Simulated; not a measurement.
Nudged elastic band run: AlBrF2H2

The input (input.yaml):

```yaml
crystal:
  periodic: [false, false, false]
  atoms:
    - { symbol: Al, position_ang: [-0.022262, 0.050617, 0.025854] }
    - { symbol: F, position_ang: [0.003733, 0.408177, 1.666187] }
    - { symbol: F, position_ang: [1.443069, 0.135691, -0.758118] }
    - { symbol: H, position_ang: [-1.362453, 0.096428, -0.775341] }
    - { symbol: Br, position_ang: [0.067338, -2.618538, 0.948556] }
    - { symbol: H, position_ang: [0.148775, -1.829775, 2.146763] }
basis:
  gaussian: { orbitals: def2-SVP }
hamiltonian:
  xc: b3lyp
neb:
  order_check: false
  images: 2
  f_tol: 0.05
  max_iterations: 60
  climbing: true
  final_atoms:
    - { symbol: Al, position_ang: [-0.02476858, -0.44347054, -0.1015926] }
    - { symbol: F, position_ang: [0.05053215, -0.02386995, 1.85543521] }
    - { symbol: F, position_ang: [1.44284099, 0.16995242, -0.59817539] }
    - { symbol: H, position_ang: [-1.36571201, 0.15477245, -0.63301284] }
    - { symbol: Br, position_ang: [0.0492556, -2.6702735, 0.59974595] }
    - { symbol: H, position_ang: [0.12605185, -0.9445109, 2.13150067] }
  initial_path:
    images:
      - { positions_ang: [[-0.022262, 0.050617, 0.025854], [0.003733, 0.408177, 1.666187], [1.443069, 0.135691, -0.758118], [-1.362453, 0.096428, -0.775341], [0.067338, -2.618538, 0.948556], [0.148775, -1.829775, 2.146763]] }
      - { positions_ang: [[-0.00922, 0.02268971, 0.01560834], [0.00384655, 0.11959946, 1.92219643], [1.45306092, 0.06179763, -0.81210362], [-1.3582942, 0.04507225, -0.76849186], [0.10060556, -2.58887673, 0.864455], [0.08820117, -1.41768231, 2.03223671]] }
      - { positions_ang: [[-0.01005553, -0.14200614, -0.02687386], [0.01944627, -0.02441619, 1.98527916], [1.45298492, 0.0732181, -0.75878941], [-1.35938054, 0.0645204, -0.72104914], [0.0945781, -2.60612189, 0.74818498], [0.08062678, -1.12259428, 2.02714926]] }
      - { positions_ang: [[-0.02476858, -0.44347054, -0.1015926], [0.05053215, -0.02386995, 1.85543521], [1.44284099, 0.16995242, -0.59817539], [-1.36571201, 0.15477245, -0.63301284], [0.0492556, -2.6702735, 0.59974595], [0.12605185, -0.9445109, 2.13150067]] }
```

Command:

```bash
$ dft run input.yaml --threads 2 --pin off --max-ram 3072MiB --backend cpu --events-out ev --progress --plain --runs-dir out
```

Output, in part (warnings, iteration lines, the closing report on the highest movable image, with atoms numbered from 0):

```
NEB end point (image 0): max|allowed force component| = 4.753e-3 eV/Å (the criterion of neb.relax_end_points is 1.000e-2)
NEB end point (image 3): max|allowed force component| = 2.285e-2 eV/Å (the criterion of neb.relax_end_points is 1.000e-2)
NEB iter   1: max|band force component| = 2.276e0 eV/Å  barrier→ = 0.6471 eV  barrier← = 0.7240 eV  Δτ_max = 0.1935 Å  (97 SCF iters)
NEB iter   2: max|band force component| = 1.716e0 eV/Å  barrier→ = 0.1942 eV  barrier← = 0.2710 eV  Δτ_max = 0.1374 Å  (60 SCF iters)
NEB iter   3: max|band force component| = 1.090e0 eV/Å  barrier→ = 0.1331 eV  barrier← = 0.2099 eV  Δτ_max = 0.0417 Å  (52 SCF iters)
NEB iter   4: max|band force component| = 4.847e-1 eV/Å  barrier→ = 0.1057 eV  barrier← = 0.1825 eV  CI = image 2  Δτ_max = 0.0701 Å  (55 SCF iters)
NEB iter   5: max|band force component| = 2.987e-1 eV/Å  barrier→ = 0.1475 eV  barrier← = 0.2243 eV  CI = image 2  Δτ_max = 0.0381 Å  (55 SCF iters)
NEB iter   6: max|band force component| = 8.499e-2 eV/Å  barrier→ = 0.1521 eV  barrier← = 0.2289 eV  CI = image 2  Δτ_max = 0.0125 Å  (53 SCF iters)
NEB iter   7: max|band force component| = 1.085e-1 eV/Å  barrier→ = 0.1520 eV  barrier← = 0.2289 eV  CI = image 2  Δτ_max = 0.0037 Å  (57 SCF iters)
NEB iter   8: max|band force component| = 2.186e-2 eV/Å  barrier→ = 0.1517 eV  barrier← = 0.2285 eV  CI = image 2  Δτ_max = 0.0000 Å  (94 SCF iters)
Total energy: -82100.01045595 eV, -3017.1197348702 hartree
Atom 0 at    -0.013933    -0.210843     0.017062 Å, force    -0.017012     0.001200    -0.023824 eV/Å
Atom 1 at     0.040067     0.025989     1.793304 Å, force     0.010439    -0.003361    -0.014429 eV/Å
Atom 2 at     1.454149     0.156403    -0.670429 Å, force     0.009675     0.000668     0.016919 eV/Å
Atom 3 at    -1.369653     0.120451    -0.677294 Å, force    -0.004093     0.000079     0.008039 eV/Å
Atom 4 at     0.076550    -2.590980     0.928287 Å, force     0.002105     0.001150    -0.002639 eV/Å
Atom 5 at     0.091020    -1.258420     1.862971 Å, force    -0.001113     0.000263     0.015935 eV/Å
Dipole moment:    -0.230873    -0.164665     0.180271 e Å
```

The forces met the threshold. Another band between the same ends (7 images) ends at a top of the same energy, where a vibrational analysis finds 1 clearly imaginary mode. So few images can step over the top or miss a turn of the path. The orbitals stay closed-shell, which can raise the energy where a bond breaks towards radicals; this wasn't checked here.

Final band (atoms are numbered from 1 in the order of the input):

```csv
image,path coordinate (Å),energy (kcal/mol),Br5–H6 (Å),F2–H6 (Å)
0,0.00,0.0,1.44,2.29
1,0.42,0.7,1.46,1.79
2,0.83,3.5,1.63,1.29
3,1.44,-1.8,2.31,0.96
```

Run time: 24 s on 2 threads of Intel(R) Xeon(R) Platinum 8488C (Sapphire Rapids), on a shared host, peak memory 0.21 GiB.
